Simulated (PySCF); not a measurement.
Spectrum to structure. Theory: PySCF, TDDFT CAM-B3LYP/def2-SVPD, vertical, gas phase, core orbitals frozen in the response. Geometries: PBE0-D3(BJ)/def2-SVP, one conformer each.

```tsv
state	λ (nm)	f
S1	159.0	0.0004
S2	158.0	0.0010
S3	152.9	0.0077
S4	147.2	0.0066
S5	146.6	0.014
S6	145.8	0.026
S7	145.5	0.013
S8	145.2	0.0068
S9	144.3	0.022
S10	143.0	0.026
```

Triplets computed (Tamm–Dancoff): 7.58, 7.66, 7.93, 8.21 eV.

Orbital energies (eV): HOMO-3 -10.61, HOMO-2 -9.53, HOMO-1 -9.29, HOMO -9.25, LUMO 1.29, LUMO+1 1.86, LUMO+2 1.89.

Question: Which structure fits?
A. `C1[C@H]2CCC[C@@H](CC1)C2`
B. `C=C(C)/C=C\C(=C)C`
C. `C=C(C)C(=C)C(C)(C)C`

Answer: A. Its S1, at 7.80 eV, is the highest among the candidates; the nearest of the others has S1 at 6.42 eV. S1 is HOMO→LUMO (92%). Löwdin shares by element: HOMO carbon 38% or more, hydrogen 6% or more (atoms not listed hold the other 55%); LUMO carbon 12% or more, hydrogen 10% or more (atoms not listed hold the other 78%). At the same level the other candidates give, for their lowest levels:
- `C=C(C)C(=C)C(C)(C)C`: 193 nm (f 0.080); 188 nm (f 0.001); 179 nm (f 0.011); 173 nm (f 0.171); 170 nm (f 0.131); T1 4.21 eV; HOMO -8.33, LUMO 1.21 eV
- `C=C(C)/C=C\C(=C)C`: 242 nm (f 0.487); 214 nm (f 0.004); 194 nm (f 0.003); 193 nm (f 0.007); 185 nm (f 0.001); HOMO -7.76, LUMO 0.03 eV

Timing: 3 timed runs behind this (TDDFT CAM-B3LYP/def2-SVPD; inputs of 20 to 25 atoms) needed 1.9 to 8.5 min of wall time each, on one thread (processor not recorded).
